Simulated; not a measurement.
Hg4+, 76 electrons, occupied as [Xe] 4f14 5d8 (the NIST ground configuration). Calculated with a radial shooting solver on a logarithmic mesh with Libxc functionals: Dirac Kohn-Sham, PBE, spin-unpolarised, spherical densities, finite nucleus; open shells are shared between the two j in proportion to 2j + 1; Fermi nuclear charge, rms radius 5.4648 fm.

Radial electron density D(r) = 4 pi r^2 rho(r):

r (bohr),D(r) (e/bohr)
0.001322,16.90
0.001777,25.42
0.002409,37.66
0.003239,53.33
0.004354,72.16
0.005901,92.46
0.007934,108.8
0.01067,116.4
0.01434,112.9
0.01944,104.3
0.02613,106.3
0.03513,127.0
0.04723,148.0
0.06402,139.4
0.08607,118.3
0.1157,129.4
0.1556,136.7
0.2108,93.94
0.2835,79.56
0.3811,91.54
0.5165,60.13
0.6945,29.97
0.9337,21.75
1.255,13.58
1.701,5.048
2.287,1.117
3.075,0.1211
4.135,0.004502

D(r) has 4 maxima, at r = 0.0112, 0.0512, 0.141, 0.366 bohr, and minima at 0.0219, 0.0910, 0.260 bohr, inside which lie 2.02, 11.03, 29.97 electrons.

The calculation behind this took 0.16 s of wall time on one thread of Arm Neoverse V2. The host was shared, so the time is rough.
